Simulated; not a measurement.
Results of a calculation; reference values are marked as such.
Q: The mean radii <r> (bohr) of the occupied orbitals of an atom or ion are listed with their occupations. Level of theory: Dirac Kohn-Sham, PBE, spin-unpolarised, spherical densities, point nucleus (a radial shooting solver on a logarithmic mesh with Libxc functionals).

| orbital | occ. | <r> |
|---|---|---|
| 1s1/2 | 2 | 0.01196 |
| 2s1/2 | 2 | 0.04934 |
| 2p1/2 | 2 | 0.03947 |
| 2p3/2 | 4 | 0.05087 |
| 3s1/2 | 2 | 0.1287 |
| 3p1/2 | 2 | 0.1203 |
| 3p3/2 | 4 | 0.1404 |
| 3d3/2 | 4 | 0.1204 |
| 3d5/2 | 6 | 0.1261 |
| 4s1/2 | 2 | 0.2704 |
| 4p1/2 | 2 | 0.2665 |
| 4p3/2 | 4 | 0.3001 |
| 4d3/2 | 4 | 0.2900 |
| 4d5/2 | 6 | 0.2990 |
| 4f5/2 | 3.42857 | 0.2738 |
| 4f7/2 | 4.57143 | 0.2779 |

Name the element and its charge. Open shells, if any, are shared by 2j + 1.

A: Z = 100, fermium, charge +46: Fm46+ in [Kr] 4d10 4f8. The 1s radius gives Z: for a bare nucleus <r> = (2 gamma + 1)/(2Z) with gamma = sqrt(1 - (Z/c)^2), 0.01184 bohr for Z = 100, and screening makes it slightly larger (0.01196 here). The occupations add up to 54, and the charge is Z minus that.

Cost: the run behind this needed 0.13 s of wall time on one thread (processor not recorded).
